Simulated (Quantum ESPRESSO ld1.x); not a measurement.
Values are calculated unless marked as measured or tabulated.
Species: At2+. Configuration: [Hg] 6p3. Code: ld1.x of Quantum ESPRESSO 7.5. Model: Dirac Kohn-Sham, HCTH/120, spin-unpolarised, spherical densities, point nucleus; open shells fill j = l - 1/2 first.

Normalised radial functions P(r) = r R(r) (large component), r in bohr:

r            6p3/2
0.0005904   0.0003
0.0008002   0.0005
0.001076    0.0008
0.001458    0.0015
0.001976    0.0025
0.002657    0.0043
0.003601    0.0074
0.00488     0.0124
0.006561    0.0203
0.008892    0.0325
0.01205     0.0503
0.0162      0.0728
0.02196     0.0985
0.02952     0.1176
0.04001     0.1150
0.05422     0.0698
0.0729     -0.0215
0.0988     -0.1292
0.1339     -0.1632
0.18       -0.0501
0.244       0.1575
0.3307      0.2322
0.4446      0.0274
0.6025     -0.2908
0.8166     -0.3401
1.098       0.0026
1.488       0.4869
2.016       0.7417
2.711       0.6457
3.674       0.3604
4.98        0.1233
6.695       0.0229

6p3/2: eigenvalue -21.770 eV, 4 radial nodes at r = 0.0687, 0.194, 0.456, 1.10 bohr, <r> = 2.44 bohr, 90 % of the charge inside 3.54 bohr.

Run time: the run behind this took 0.86 s of wall time on one thread (processor not recorded).
